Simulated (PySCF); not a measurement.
**Steps of a relaxation of Ra(amd)2**

Ra(amd)2 (singlet). PySCF 2.14.0, RKS BP86, Ra CRENBL with ECP78, N def2-SVP, C def2-SVP, H def2-SVP; non-relativistic Hamiltonian with scalar-relativistic core potentials where named; density fitting; no spin-orbit coupling. Origin of the start: template. Columns: position (Å) and force (eV/Å). Energies are counted from the last step; some of the 9 steps are shown. Forces carry noise of the integration grid, about 0.01 to 0.03 eV/Å.

Run from Python with OMP_NUM_THREADS=4. Where DIIS fails, smearing, a level shift and second-order steps follow.
It took 40 s on 4 threads of Arm Neoverse V1, with other jobs on the host, from the converged density of the start.

```xyz
13
step 0  E = 0.473 eV
Ra    0.0000    0.0000    0.0000     0.00    0.00    0.00
N     0.8026    0.8026    2.6578     0.48    0.48   -1.32
N    -0.8026   -0.8026    2.6578    -0.48   -0.48   -1.32
C     0.0000    0.0000    3.3378     0.00    0.00   -0.49
H     0.0000    0.0000    4.4378     0.00    0.00    0.76
H     1.4284    1.4284    3.1578    -0.02   -0.02    0.71
H    -1.4284   -1.4284    3.1578     0.02    0.02    0.71
N     0.8026   -0.8026   -2.6578     0.48   -0.48    1.32
N    -0.8026    0.8026   -2.6578    -0.48    0.48    1.32
C     0.0000    0.0000   -3.3378     0.00    0.00    0.49
H     0.0000    0.0000   -4.4378     0.00    0.00   -0.76
H     1.4284   -1.4284   -3.1578    -0.02    0.02   -0.71
H    -1.4284    1.4284   -3.1578     0.02   -0.02   -0.71
```

```xyz
13
step 3  E = 0.023 eV
Ra    0.0000    0.0000    0.0000     0.00    0.00    0.00
N     0.8298    0.8298    2.5440     0.04    0.04    0.20
N    -0.8298   -0.8298    2.5440    -0.04   -0.04    0.20
C     0.0000    0.0000    3.1962     0.00    0.00   -0.09
H     0.0000    0.0000    4.3291     0.00    0.00   -0.27
H     1.3854    1.3854    3.2145    -0.14   -0.14   -0.19
H    -1.3854   -1.3854    3.2145     0.14    0.14   -0.19
N     0.8298   -0.8298   -2.5440     0.04   -0.04   -0.20
N    -0.8298    0.8298   -2.5440    -0.04    0.04   -0.20
C     0.0000    0.0000   -3.1962     0.00    0.00    0.09
H     0.0000    0.0000   -4.3291     0.00    0.00    0.27
H     1.3854   -1.3854   -3.2145    -0.14    0.14    0.19
H    -1.3854    1.3854   -3.2145     0.14   -0.14    0.19
```

```xyz
13
step 5  E = 0.002 eV
Ra    0.0000    0.0000    0.0000     0.00    0.00    0.00
N     0.8320    0.8320    2.5091    -0.04   -0.04   -0.05
N    -0.8320   -0.8320    2.5091     0.04    0.04   -0.05
C     0.0000    0.0000    3.1494     0.00    0.00    0.00
H     0.0000    0.0000    4.2725     0.00    0.00    0.02
H     1.3765    1.3765    3.1854     0.04    0.04   -0.01
H    -1.3765   -1.3765    3.1854    -0.04   -0.04   -0.01
N     0.8320   -0.8320   -2.5091    -0.04    0.04    0.05
N    -0.8320    0.8320   -2.5091     0.04   -0.04    0.05
C     0.0000    0.0000   -3.1494     0.00    0.00    0.00
H     0.0000    0.0000   -4.2725     0.00    0.00   -0.02
H     1.3765   -1.3765   -3.1854     0.04   -0.04    0.01
H    -1.3765    1.3765   -3.1854    -0.04    0.04    0.01
```

**Question.** Where does the relaxation end?

**Answer.** It converges at step 8 in D2d:
```xyz
13
step 8  E = 0
Ra    0.0000    0.0000    0.0000
N     0.8310    0.8310    2.4995
N    -0.8310   -0.8310    2.4995
C     0.0000    0.0000    3.1427
H     0.0000    0.0000    4.2663
H     1.3809    1.3809    3.1682
H    -1.3809   -1.3809    3.1682
N     0.8310   -0.8310   -2.4995
N    -0.8310    0.8310   -2.4995
C     0.0000    0.0000   -3.1427
H     0.0000    0.0000   -4.2663
H     1.3809   -1.3809   -3.1682
H    -1.3809    1.3809   -3.1682
```

**Question.** How did the contacts change?

**Answer.** 
```
     contact  start (Å)  end (Å)
Ra1–N2 (amd)      2.890    2.762
Ra1–N8 (amd)      2.890    2.762
```


A frequency check found unstable modes (2, the lowest at -16 cm⁻¹), so the relaxed geometry is a saddle point, or these are noise.
